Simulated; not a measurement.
Sc3+, 18 electrons, occupied as [Ar]. Calculated with a radial shooting solver on a logarithmic mesh with Libxc functionals: non-relativistic Kohn-Sham, LDA (Slater exchange, Perdew-Wang correlation), spin-polarised, spherical densities, point nucleus.

Normalised radial functions P(r) = r R(r), r in bohr:

```
   r/bohr * 2s, o 3p, + 3d (the largest magnitude, 1.78, reaches the edge; | marks zero, & curves that meet)
 0.002384                             & *
  0.00303                             & *
 0.003883                             &  *
 0.004936                             &   *
 0.006275                             &    *
 0.007978                             &     *
  0.01022                             &      *
    0.013                             &       *
  0.01652                             &         *
    0.021                             +o         *
  0.02691                             +o          *
  0.03421                             +o           *
  0.04349                             + o          *
  0.05529                             +  o       *
  0.07085                             +   o   *
  0.09007                             +  * o
   0.1145                         *   |+    o
   0.1456                 *           |+      o
   0.1865         *                   | +     o
   0.2371   *                         |  +   o
   0.3015  *                          |   +o
   0.3832     *                       |o    +
   0.4911            *           o    |        +
   0.6243                  o*         |          +
   0.7936               o        *    |           +
    1.009              o            * |            +
    1.293                o            *           +
    1.644                    o        *         +
    2.089                        o    *      +
    2.656                           o *   +
    3.404                            o* +
    4.327                             &+
```

2s: eigenvalue -501.56 eV, 1 radial node at r = 0.100 bohr, <r> = 0.347 bohr, 90 % of the charge inside 0.540 bohr. 3p: eigenvalue -64.608 eV, 1 radial node at r = 0.393 bohr, <r> = 1.13 bohr, 90 % of the charge inside 1.73 bohr. 3d (empty): eigenvalue -32.713 eV, 0 radial nodes, <r> = 1.35 bohr, 90 % of the charge inside 2.21 bohr.

Cost: the run behind this took 4.6 s (wall time) on one thread (processor not recorded).
